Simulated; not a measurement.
Consider the substitution at a C–C bond: `CCCC(O)CCC` + `OC(F)F` → `CCOC(F)F` + `CCCC(C)O`.

Isolated molecules relaxed with PBE0-D4/def2-TZVP; ΔE leaves out vibrations. CCSD(T)/CBS adds triple-zeta CCSD(T) − MP2 to the extrapolated MP2 energy (def2 sets, frozen cores). Functionals use def2-TZVPP. B3LYP here is the variant with VWN-RPA as its local correlation; programs differ in this. One conformer a species, not always the lowest.

```tsv
level	ΔE (kcal/mol)	difference from CCSD(T)/CBS
PBE-D4	8.4	-0.5
r2SCAN-D4	7.7	-1.2
B97M-V	7.3	-1.6
B3LYP-D4	7.4	-1.5
PBE-QIDH	9.0	0.1
BHLYP	6.2	-2.7
LC-ωPBE	8.2	-0.7
MP2/def2-SVP	10.5	1.6
CCSD/def2-TZVPP	8.5	-0.4
HF/CBS(def2)	4.9	-4.0
CCSD(T)/CBS	8.9	0
```

Largest T1 diagnostic among the species: 0.012.

The D4 term adds +1.4 kcal/mol with B3LYP and +0.9 kcal/mol with PBE0; it sums over pairs of atoms, weighted by their polarisabilities, and B3LYP, whose exchange is more repulsive, gets the larger term. Leaving LDA and LC-ωPBE aside and taking each functional with its dispersion term where it has one, the values, not all of them listed here, spread over 1.9 kcal/mol, from BLYP-D4 to revPBE-D4. LDA lies +1.1 kcal/mol from PBE without D4. In def2-TZVPP, CCSD(T) changes the Hartree–Fock value by +3.7 kcal/mol (the triples alone add +0.3 kcal/mol) and MP2 changes it by +4.9 kcal/mol.

CCSD(T)/CBS has its own doubt, a few kJ/mol and more with outer-core shells, so smaller differences from it don't rank the levels.

Wall-clock times of runs on species here (6 to 24 atoms): revPBE-D4/def2-TZVPP single point (4 runs), 1.2 to 6.5 s each on 2 to 4 threads, plus one NVIDIA H100 GPU for 2 of the runs; PBE0-D4/def2-TZVP vibrational analysis (2 runs), 39 s to 3.2 min each on 2 to 4 threads. The processor was AMD EPYC 7R13 (where recorded). Some hosts and some GPUs were shared with other jobs. The program was a development build.
